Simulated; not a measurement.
Relaxation of a periodic cell of 16 atoms, Mo4PH3S8 (surface 2H-MoS2 monolayer, adsorbate PH3), to a largest force component of 0.08 eV/Å in at most 25 steps.

Method: DFT PBEsol, scalar-relativistic, plane waves, PAW. Settings: accuracy low, PAW set soft_1, cutoff 420 eV, k mesh 2x2x1, fermi-dirac smearing 0.05 eV, no spin polarisation.

```xyz
16
Lattice="6.3600 0.0000 0.0000 -3.1800 5.5079 0.0000 0.0000 0.0000 15.1500" Properties=species:S:1:pos:R:3:forces:R:3
Mo 0.000 0.000 2.575 0.17 -0.38 -0.75
S 1.590 0.918 4.150 1.78 -0.36 -3.41
S 1.590 0.918 1.000 -0.12 0.05 0.55
Mo -1.590 2.754 2.575 -0.43 0.01 -0.77
S 0.000 3.672 4.150 -0.47 1.97 -3.88
S 0.000 3.672 1.000 0.00 -0.12 0.55
Mo 3.180 0.000 2.575 -0.07 -0.05 -1.21
S 4.770 0.918 4.150 -1.04 -1.46 -4.10
S 4.770 0.918 1.000 0.07 0.04 0.56
Mo 1.590 2.754 2.575 0.17 0.30 -0.41
S 3.180 3.672 4.150 -0.03 0.01 -0.60
S 3.180 3.672 1.000 -0.05 -0.01 0.39
P -0.096 1.815 5.460 0.20 -0.19 4.77
H 0.903 0.806 5.673 -0.71 -0.93 2.46
H 0.277 3.185 5.673 1.21 0.01 2.82
H -1.469 1.453 5.673 -0.69 1.10 3.03
```

Question: Where does it end, and by what steps?

Answer: The run converged. The force dipped under the threshold on the way, but the program's further checks kept it going. Limits of this set-up: coarse k mesh, slab without dipole correction, no dispersion correction for a molecule that may bind weakly, PAW files made for another functional, low accuracy level. After 12 steps the energy has fallen by 7.115 eV; H16 moved furthest, 2.08 Å. Parted: S2–P13 (2.32 → 3.73 Å), S5–P13 (2.27 → 3.72 Å), S8–P13 (2.18 → 3.74 Å).

| step | energy less start (eV) | largest force component (eV/Å) | accepted |
| --- | --- | --- | --- |
| 0 | 0.0000 | 4.771 | yes |
| 1 | -2.5123 | 2.878 | yes |
| 2 | -4.2486 | 1.397 | yes |
| 3 | -5.2404 | 1.104 | yes |
| 4 | -5.9608 | 0.853 | yes |
| 5 | -6.4431 | 0.586 | yes |
| 6 | -6.7427 | 0.376 | yes |
| 7 | -6.9272 | 0.198 | yes |
| 8 | -7.0276 | 0.102 | yes |
| 9 | -7.0796 | 0.165 | yes |
| 10 | -7.1052 | 0.081 | yes |
| 11 | -7.1136 | 0.069 | yes |
| 12 | -7.1147 | 0.050 | yes |

```xyz
16
Lattice="6.3600 0.0000 0.0000 -3.1800 5.5079 0.0000 0.0000 0.0000 15.1500" Properties=species:S:1:pos:R:3
Mo -0.024 -0.012 1.994
S 1.571 0.900 3.535
S 1.561 0.905 0.444
Mo -1.612 2.738 1.994
S -0.026 3.664 3.535
S -0.025 3.652 0.445
Mo 3.153 -0.016 1.979
S 4.739 0.899 3.533
S 4.749 0.905 0.446
Mo 1.561 2.736 1.994
S 3.154 3.657 3.535
S 3.154 3.657 0.454
P -0.019 1.839 6.778
H 0.192 0.693 7.614
H 0.891 2.639 7.544
H -1.145 2.271 7.553
```

Run time: 90 s on 1 thread of Arm Neoverse V2, with other jobs on the host, peak memory 0.72 GiB.
